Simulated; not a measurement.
System: CH9N3Si, charge 0, multiplicity 1. 
Structure (B3LYP-D3(BJ)/def2-TZVP minimum search):
```
Si
N 1 1.7176
H 2 1.0066 1 120.67
H 2 1.0066 3 112.24 1 152.03
N 1 1.7259 2 103.38 3 -168.78
H 5 1.0076 1 120.49 2 -160.88
H 5 1.0082 6 111.05 1 148.96
N 1 1.7259 2 103.38 3 -41.54
H 8 1.0076 1 120.49 2 160.88
H 8 1.0082 9 111.05 1 -148.96
C 1 1.8724 2 119.13 3 74.84
H 11 1.0915 1 110.83 2 -60.03
H 11 1.0915 12 108.13 1 -121.66
H 11 1.0940 12 107.59 13 -115.93
```
Charge 0, spin multiplicity 1.

Quantity: atomisation energy (electronic, to ground-state atoms), in eV. Correlated levels leave the core frozen unless marked. UHF or UKS for open shells. Spin-orbit coupling is left out. Non-relativistic unless marked X2C. The coupled-cluster limit lacks core correlation, which all-electron functionals hold. Basis-set limits of correlation are two-point, X^-3; Hartree-Fock from the larger set. The bracket is a focal-point correction in the basis named.

```json
[
 {"level": "PBE0-D4/def2-TZVPD", "program": "unnamed code + dftd4", "atomisation energy (eV)": "…"},
 {"level": "r2SCANh/def2-TZVPD", "program": "unnamed code", "atomisation energy (eV)": "52.25"},
 {"level": "X2C-CCSD(T)/cc-pVTZ-DK", "program": "unnamed code", "atomisation energy (eV)": "51.05"},
 {"level": "RI-MP2/CBS(cc-pV(T+d)Z,cc-pV(Q+d)Z)+[CCSD(T)-MP2]/cc-pV(T+d)Z", "program": "unnamed code", "atomisation energy (eV)": "…"}
]
```

Task: Some entries are withheld; supply them.

Result: 
- PBE0-D4/def2-TZVPD, atomisation energy (eV): 52.78
- RI-MP2/CBS(cc-pV(T+d)Z,cc-pV(Q+d)Z)+[CCSD(T)-MP2]/cc-pV(T+d)Z, atomisation energy (eV): 53.10
